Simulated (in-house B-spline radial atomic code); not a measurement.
Atomic self-consistent-field run: Bk IX (Bk8+) (an excited or competing configuration). Method: Dirac-Hartree-Fock, average of configuration, Fermi nucleus of rms radius 5.81532 fm. Calculated with a radial B-spline atomic code at the basis-set limit.

Command:
```bash
python run_scf.py task.json out
```
Settings (nuclear radius in fm, mass in u):
```
Z                97
configuration    [Xe] 4f14 5d10 5f6 6s2 6p2 10s1
hamiltonian      dirac
method           hf
spin_polarised   False
nucleus          fermi
rms_radius       5.81532
atomic_mass      247.07031
speed_of_light   137.035999084
```

Output (hartree, bohr):
```
 radial grid: 76 intervals, B-splines of order 8, outer radius 50.5747 bohr

 iter        energy (Eh)    residual
    1      -32136.681149    2.18e+00
    2      -32158.316509    5.96e-01
    3      -32163.472498    1.73e-01
    4      -32163.864764    5.90e-02
    5      -32163.903653    2.02e-02
    6      -32163.908806    4.91e-03
    7      -32163.909275    2.14e-04
    8      -32163.909276    5.13e-05
    9      -32163.909276    1.45e-06
   10      -32163.909276    2.37e-07

 total energy                    -32163.90928
 kinetic                           40531.4594
 electron-nucleus                 -83671.7084
 electron-electron                 10976.3397

 first-order corrections (not in the total)
   Gaunt                            51.0537
   retardation                      -5.3481
   frequency dependence             -1.3005
   self-energy                      42.8249
   Uehling                         -11.6236
   Wichmann-Kroll                    0.6553
   recoil                            0.0395

 orbital      occ     eigenvalue          <r>       <r^2>       <1/r>       r_max    small
 1s1/2      2.000     -4876.1735    0.0126021 0.000224825     135.015    0.007362  1.44e-01
 2s1/2      2.000      -940.7327    0.0520068  0.00327958     34.5684     0.04469  3.44e-02
 2p1/2      2.000      -908.0720    0.0418299  0.00223576     34.5198     0.03144  3.45e-02
 2p3/2      4.000      -724.2694    0.0527281   0.0033917     24.2246       0.041  2.86e-02
 3s1/2      2.000      -248.3675     0.135644   0.0212314     12.5071      0.1265  1.19e-02
 3p1/2      2.000      -233.4715     0.127129   0.0189948     12.4083      0.1168  1.19e-02
 3p3/2      4.000      -190.1307      0.14658   0.0250175     9.68819      0.1355  1.01e-02
 3d3/2      4.000      -166.9864     0.126183   0.0186954     9.57122      0.1039  9.97e-03
 3d5/2      6.000      -158.5319     0.131843   0.0202834     9.05275      0.1089  9.55e-03
 4s1/2      2.000       -70.5091      0.29339    0.097291     5.35486      0.2808  4.39e-03
 4p1/2      2.000       -63.6317     0.291015   0.0965027     5.24395      0.2765  4.29e-03
 4p3/2      4.000       -51.8899      0.32746    0.121848     4.33944      0.3116  3.66e-03
 4d3/2      4.000       -41.0207     0.322292    0.119653     4.15831      0.2989  3.43e-03
 4d5/2      6.000       -38.8901     0.333089    0.127566      3.9765      0.3089  3.28e-03
 5s1/2      2.000       -20.2402     0.604464    0.408093     2.38944      0.5768  1.45e-03
 5p1/2      2.000       -17.3648     0.625428     0.43883     2.27696      0.5907  1.35e-03
 5p3/2      4.000       -14.4145     0.699819    0.548823     1.94754      0.6601  1.13e-03
 4f5/2      6.000       -24.5519     0.318186     0.11782     3.71633      0.2601  2.91e-03
 4f7/2      8.000       -23.9803     0.323387    0.121545     3.64835      0.2645  2.85e-03
 5d3/2      4.000       -10.0779     0.763957    0.660075     1.74373      0.7015  9.39e-04
 5d5/2      6.000        -9.6237     0.789629    0.704649     1.67346      0.7244  8.85e-04
 5f5/2      2.571        -4.9499     0.996722     1.14754     1.28856      0.8496  5.56e-04
 5f7/2      3.429        -4.8860      1.01247     1.18311      1.2653      0.8637  5.39e-04
 6s1/2      2.000        -6.5475      1.24258     1.71382     1.09016       1.179  4.28e-04
 6p1/2      0.667        -5.6415      1.33104     1.96946     1.00901       1.257  3.78e-04
 6p3/2      1.333        -4.9793      1.48047     2.43007    0.882097       1.404  3.11e-04
 10s1/2     1.000        -0.8822       7.6958     65.7446     0.17801       8.501  3.29e-05
```

Cost of the run: 1.6 s on 1 thread of Arm Neoverse V2 (shared host).

For the Dirac Hamiltonian the kinetic term is c α·p + (β - 1)c².
